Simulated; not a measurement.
Consider the ligand exchange at the Si–S bond: `SS[SiH]1CO1` + `[AsH3]` → `[AsH2][SiH]1CO1` + `SS`.

Program: an electronic-structure code. Geometries: PBE0-D4/def2-TZVP. ΔE: electronic, gas phase. CCSD(T)/CBS is the MP2 limit (def2-TZVPP, def2-QZVPP) plus CCSD(T) − MP2 in def2-TZVPP, frozen cores. This one scheme is used for every species. DFT in def2-TZVPP. B3LYP here is the variant with VWN-RPA as its local correlation; programs differ in this. For As outer-core shells are correlated without core-valence functions, which leaves a few kJ/mol of doubt a bond. Scalar relativity is left out up to krypton. Each species was taken in one conformer, which may not be the lowest.

`SS[SiH]1CO1`:

```xyz
9

S     2.312   -0.385   -0.826
S     1.400    1.464   -0.720
Si   -0.507    0.887    0.006
C    -1.162   -0.788    0.007
O    -0.596   -0.193    1.251
H     2.681   -0.473    0.465
H    -1.330    2.113    0.083
H    -2.226   -0.999    0.091
H    -0.573   -1.626   -0.357
```

`[AsH3]`:

Cartesian coordinates in Å:
```
As -0.197 -0.382 0.468
H -1.086 0.083 -0.675
H 0.343 1.023 0.691
H 0.940 -0.724 -0.484
```

`[AsH2][SiH]1CO1`:

Z-matrix (Å, degrees):
```
Si
C 1 1.809
O 1 1.667 2 49.8
As 1 2.346 2 120.4 3 -99.3
H 1 1.483 2 120.2 3 98.8
H 2 1.088 1 121.6 3 -100.0
H 2 1.088 1 121.8 3 100.1
H 4 1.525 1 90.4 2 -114.3
H 4 1.524 1 91.6 2 154.1
```

`SS`:

```xyz
4

S    -0.074    0.000    1.123
S     0.063    0.852   -0.732
H    -1.020   -0.920    0.854
H     1.031    0.068   -1.244
```

| level | ΔE (kcal/mol) | difference from CCSD(T)/CBS |
| --- | --- | --- |
| PBE-D4 | 7.6 | -0.9 |
| r2SCAN-D4 | 8.7 | 0.2 |
| PBE0-D4 | 7.8 | -0.7 |
| B3LYP-D4 | 8.8 | 0.3 |
| ωB97X-V | 8.6 | 0.1 |
| ωB97M-V | 8.9 | 0.4 |
| B2PLYP | 8.3 | -0.2 |
| PBE | 6.7 | -1.8 |
| r2SCAN | 8.4 | -0.1 |
| PBE0 | 7.0 | -1.5 |
| B3LYP | 7.4 | -1.1 |
| HF/def2-TZVPP | 8.5 | 0.0 |
| MP2/def2-TZVPP | 9.2 | 0.7 |
| SCS-MP2/def2-TZVPP | 9.0 | 0.5 |
| CCSD/def2-TZVPP | 8.3 | -0.2 |
| CCSD(T)/def2-TZVPP | 8.6 | 0.1 |
| HF/def2-QZVPP | 8.5 | 0.0 |
| MP2/def2-QZVPP | 9.1 | 0.6 |
| SCS-MP2/def2-QZVPP | 9.1 | 0.6 |
| HF/CBS(def2) | 8.5 | 0.0 |
| MP2/CBS(def2) | 9.1 | 0.6 |
| CCSD/CBS(def2) | 8.2 | -0.3 |
| CCSD(T)/CBS | 8.5 | 0 |

Largest T1 diagnostic among the species: 0.014.

The D4 term adds +1.4 kcal/mol with B3LYP and +0.8 kcal/mol with PBE0; it sums over pairs of atoms, weighted by their polarisabilities, and B3LYP, whose exchange is more repulsive, gets the larger term.

CCSD(T)/CBS has its own doubt, a few kJ/mol and more with outer-core shells, so smaller differences from it don't rank the levels.

Wall times of runs on species here (4 to 9 atoms): PBE-D4/def2-TZVPP single point (4 runs), 0.35 to 3.1 s each on 2 to 4 threads; B3LYP-D4/def2-TZVPP single point (4 runs), 0.45 to 6.5 s each on 2 to 4 threads; B97M-V/def2-TZVPP single point (3 runs), 1 to 12 s each on 2 to 4 threads; PBE0-D4/def2-TZVP vibrational analysis (3 runs), 4.7 s to 2.8 min each on 2 to 4 threads; PBE0-D4/def2-TZVP relaxation (4 runs), 1.4 to 50 s each on 2 to 4 threads; CCSD(T)/def2-QZVPP single point (2 runs), 21 s to 2.5 min each on 2 threads. They ran on Arm Neoverse V2 or Intel Xeon Platinum 8259CL (where recorded). Some hosts were shared with other jobs. The program was a development build.
